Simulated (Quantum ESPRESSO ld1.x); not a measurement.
The numbers below are computed, except where a source is named.
All-electron atom: the tin ion Sn0.25+ in [Kr] 4d10 5s2 5p(up 1.5, down 0.25) (fractional occupations, a model configuration). Code: ld1.x of Quantum ESPRESSO 7.5. Model: scalar-relativistic Kohn-Sham, LDA (Slater exchange, Perdew-Wang correlation), spin-polarised, spherical densities, point nucleus.

X-ray form factor f0, the Fourier transform of the density (f0(0) = 49.75):

sin(theta)/lambda (1/angstrom),f0 (electrons)
0.05,48.772
0.1,46.339
0.15,43.340
0.2,40.317
0.25,37.444
0.3,34.759
0.4,29.991
0.5,26.109
0.6,23.106
0.8,19.069
1,16.348
1.25,13.466
1.5,10.906
2,7.357

Time and hardware: the calculation behind this took 0.83 s of wall time on one thread (processor not recorded).
